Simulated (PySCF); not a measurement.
Predicted microwave data (PBE0-D3(BJ)/def2-SVP geometry optimisation, gas phase in PySCF) for one isomer of CH6N2SeSi2:

```
Rotational constants : A = 1788, B = 1302, C = 799.6 MHz
Dipole components    : |μa| = 0.69 D, |μb| = 2.48 D, |μc| = 0.24 D
Inertial defect      : -38.79 u·Å²
κ                    : 0.02
```

Problem. Which structure is it? (One computed conformer of each.)
A. `[N:1]#[C:2][Se:3][Si@@H:4]([NH2:5])[SiH3:6]` with C2–Se3–Si4–N5 -59°, Se3–Si4–N5–H 75° and -66°
B. `[N:1]#[C:2][Si@@H:3]([NH2:4])[Se:5][SiH3:6]` with C2–Si3–N4–H -86° and 66°, C2–Si3–Se5–Si6 30°

Solution. B. It is N#C[Si@@H](N)[Se][SiH3], an asymmetric top, point group C1. The candidates at the same level (rigid rotor, commonest isotopes):

| SMILES | A (MHz) | B (MHz) | C (MHz) | μa (D) | μb (D) | μc (D) | Δ (u·Å²) | point group | rotor |
| --- | --- | --- | --- | --- | --- | --- | --- | --- | --- |
| N#C[Si@@H](N)[Se][SiH3] | 1788 | 1302 | 799.6 | 0.69 | 2.48 | 0.24 | -38.79 | C1 | asymmetric top |
| N#C[Se][Si@@H](N)[SiH3] | 1803 | 1007 | 925.6 | 1.77 | 3.22 | 0.14 | -236.17 | C1 | asymmetric top |

`N#C[Se][Si@@H](N)[SiH3]` has B 23 % too low. No structure here is proved a minimum.

Of two timed runs behind this (PBE0-D3(BJ)/def2-SVP geometry optimisation; inputs of 12 atoms), the shorter needed 3.1 min of wall time and the longer 3.5 min, on one thread of Arm Neoverse N1 or Arm Neoverse V2. The hosts were shared with other jobs.
